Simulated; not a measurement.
A structure relaxed at r2SCAN-D4/def2-SVP, charge 0, singlet:

Cartesian coordinates in Å:
```
B 0.6002 -0.6025 -0.9426
B -0.5975 0.6400 0.9244
B 0.1118 0.9357 -0.5388
C 0.6532 -0.2291 0.5694
C -0.7400 -0.4809 -0.1569
H 1.3158 -0.6866 1.3061
H -1.5554 -1.2053 -0.1905
H 1.1330 -1.3402 -1.7091
H -1.1720 1.0220 1.8941
H 0.2509 1.9470 -1.1562
```

Question: Give its formula, name or SMILES and point group.

Answer: closo-2,3-C2B3 (C₂H₅B₃). Point group C2v (tolerance 0.1 Å).

Question: Summarise the bond lengths by kind (pairs closer than 1.2 times the sum of covalent radii, bridged metal pairs left out).

Answer: 6 × B–C 1.56 to 1.70 Å; 2 × B–B 1.65 to 1.66 Å; 1 × C–C 1.59 Å; 3 × B–H 1.19 Å; 2 × C–H 1.09 Å.

Another isomer (singlet) lies 2.43 eV lower at PBE0-D4/def2-TZVP; other spin states weren't run for this one.

The r2SCAN-D4/def2-SVP relaxation behind this (10 atoms in its input) needed 20 s (wall time) on 2 threads of Arm Neoverse V1. The host was shared, so the time is rough. The program was a development build.
